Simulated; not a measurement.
Results of a calculation; reference values are marked as such.
Task: The mean radii <r> (bohr) of the occupied orbitals of an atom or ion are listed with their occupations. Code: a radial shooting solver on a logarithmic mesh with Libxc functionals. Model: non-relativistic Kohn-Sham, LDA (Slater exchange, Perdew-Wang correlation), spin-unpolarised, spherical densities, point nucleus.

| orbital | occ. | <r> |
|---|---|---|
| 1s | 2 | 0.01656 |

Name the element and its charge.

Result: Z = 91, protactinium, charge +89: Pa89+ in [He]. The 1s radius gives Z: for a bare nucleus <r> = 1.5/Z, 0.01648 bohr for Z = 91, and screening makes it slightly larger (0.01656 here). The occupations add up to 2, and the charge is Z minus that.

Time and hardware: the run behind this took 0.02 s on one thread (processor not recorded).
